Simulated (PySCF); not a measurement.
PySCF was given this input:
```python
from pyscf import gto, scf, dft, tdscf

mol = gto.M(
    atom='''
Si   -0.255208    0.117706    0.699887
C     0.742076    1.267256   -0.480591
H     0.906369    2.250623   -0.043893
H     0.224615    1.415587   -1.429043
H     1.722472    0.846447   -0.706355
C    -0.404166   -1.423106   -0.446098
H     0.574773   -1.784277   -0.763213
H    -0.973821   -1.191736   -1.346758
H    -0.908952   -2.249431    0.050977
''',
    basis='6-31+g*',
    charge=0,
    spin=0,
    verbose=4,
)

mf = dft.RKS(mol)
mf.xc = 'pbe'
mf.kernel()
td = mf.TDA()
td.nstates = 5
td.kernel()
td.analyze()
```

Question: What is the computed nuclear repulsion energy (PBE/6-31+G*, TDA in PySCF)?

Answer: 96.5063 Eh

Question: Estimate the excitation energies found that PBE/6-31+G*, TDA returns for this input.

Answer: 2.59, 4.17, 4.73, 5.06, 5.70 eV

Question: What is the computed number of basis functions (PBE/6-31+G*, TDA)?

Answer: 70

Question: Estimate the total energy that PBE/6-31+G*, TDA returns for this input.

Answer: -368.9758 Eh

Question: Roughly what does it cost on one core?

Answer: very roughly 40 core-seconds.
